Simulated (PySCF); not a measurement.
An unknown gives this computed stick spectrum. Method: TDDFT CAM-B3LYP/def2-SVPD, vertical, gas phase, core orbitals frozen in the response (PySCF 2.14.0, density-fitted response routines). Geometries: GFN2-xTB, one conformer each.

```
state  ν̃ (cm⁻¹)       f   main configurations (H = HOMO, L = LUMO)
   S1      46510   0.059                      H→L (84%), H-1→L (8%)
   S2      48140   0.099                     H-1→L (75%), H→L (10%)
   S3      52280  0.0021    H→L+1 (39%), H→L+2 (19%), H-1→L+1 (16%)
   S4      53220  0.0010                                H-2→L (74%)
   S5      53420  0.0027  H-1→L+1 (33%), H→L+1 (18%), H-1→L+2 (14%)
   S6      57080   0.054       H→L+2 (61%), H→L+1 (23%), H→L+5 (8%)
   S7      57940   0.013                                H-3→L (81%)
   S8      59080   0.253  H-1→L+2 (24%), H-1→L+3 (19%), H→L+3 (18%)
```

Question: Which candidate is it?
A. `CS(=O)(=O)C1=CSC=C1`
B. `COc1ccpcp1`
C. `O=COC=C1SCCS1`
D. `C1=CC2C=CC1C=C2`

Answer: A. Its S1, at 5.77 eV, is the highest among the candidates; the nearest of the others has S1 at 5.09 eV. S1 is HOMO→LUMO (84%), HOMO-1→LUMO (8%). Löwdin shares by element: HOMO carbon 86% or more; LUMO carbon 55% or more, sulfur 23% or more (atoms not listed hold the other 22%). At the same level the other candidates give, for their lowest levels:
- `O=COC=C1SCCS1`: 4.59 eV (f 0.004); 5.11 eV (f 0.428); 5.27 eV (f 0.001); 5.76 eV (f 0.013); 5.82 eV (f 0.002); T1 3.42 eV; HOMO -7.34, LUMO 0.36 eV
- `COc1ccpcp1`: 4.01 eV (f 0.043); 4.48 eV (f 0.001); 4.52 eV (f 0.131); 4.67 eV (f 0.016); 5.38 eV (f 0.003); T1 2.79 eV; HOMO -7.70, LUMO -0.76 eV
- `C1=CC2C=CC1C=C2`: 5.09 eV (f 0.000 summed over 2 states); 6.05 eV (f 0.000); 6.31 eV (f 0.000); 6.41 eV (f 0.000 summed over 2 states); 6.90 eV (f 0.000) [of 8 roots; the last level is left out, as the window may have cut its degenerate partner]; T1 3.60 eV; HOMO -7.35, LUMO 0.97 eV

Shape of the structure used: `[CH3:1][S:2](=[O:3])(=[O:4])[c:5]1[cH:6][cH:7][s:8][cH:9]1`: C1–S2–C5–C6 -81°.
Triplets come from the Tamm–Dancoff approximation.

Time and hardware: 4 timed runs behind this (TDDFT CAM-B3LYP/def2-SVPD; inputs of 14 to 16 atoms) took 38 to 92 s of wall time each, on one thread of Arm Neoverse V1 or Intel Xeon (where recorded). Some hosts were shared with other jobs.
